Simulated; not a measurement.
The numbers below are computed, except where a source is named.
All-electron atom: Hg III in [Xe] 4f14 5d10 (the NIST ground configuration). Level of theory: Dirac Kohn-Sham, BLYP, spin-unpolarised, spherical densities, finite nucleus; Fermi nuclear charge, rms radius 5.4648 fm (a radial shooting solver on a logarithmic mesh with Libxc functionals).

Unscreened Slater integrals over Kohn-Sham orbitals (cm^-1). Large and small components are both included. Empty in this configuration: 6s1/2.

\begin{tabular}{lr}
integral & value \\ \hline
F0(5d5/2,5d5/2) & 135220 \\
F2(5d5/2,5d5/2) & 69678 \\
F4(5d5/2,5d5/2) & 46016 \\
F0(5d5/2,5d3/2) & 137730 \\
F2(5d5/2,5d3/2) & 70966 \\
G2(5d5/2,5d3/2) & 70859 \\
G4(5d5/2,5d3/2) & 46840 \\
F0(5d5/2,5p3/2) & 154160 \\
F2(5d5/2,5p3/2) & 76266 \\
G1(5d5/2,5p3/2) & 92469 \\
G3(5d5/2,5p3/2) & 57132 \\
F0(5d5/2,5p1/2) & 158550 \\
G3(5d5/2,5p1/2) & 52020 \\
F0(5d5/2,6s1/2) & 96960 \\
G2(5d5/2,6s1/2) & 24009 \\
F0(5d3/2,5d3/2) & 140410 \\
F2(5d3/2,5d3/2) & 72479 \\
F0(5d3/2,5p3/2) & 158020 \\
F2(5d3/2,5p3/2) & 79425 \\
G1(5d3/2,5p3/2) & 97960 \\
G3(5d3/2,5p3/2) & 60554 \\
F0(5d3/2,5p1/2) & 162830 \\
G1(5d3/2,5p1/2) & 90463 \\
F0(5d3/2,6s1/2) & 97709 \\
G2(5d3/2,6s1/2) & 22023 \\
F0(5p3/2,5p3/2) & 184830 \\
F2(5p3/2,5p3/2) & 99434 \\
F0(5p3/2,5p1/2) & 193140 \\
G2(5p3/2,5p1/2) & 100940 \\
F0(5p3/2,6s1/2) & 102060 \\
G1(5p3/2,6s1/2) & 8460.2 \\
F0(5p1/2,5p1/2) & 203120 \\
F0(5p1/2,6s1/2) & 103140 \\
G1(5p1/2,6s1/2) & 6466.0 \\
F0(6s1/2,6s1/2) & 82757 \\
\end{tabular}

The calculation behind this needed 0.18 s (wall time) on one thread (processor not recorded).
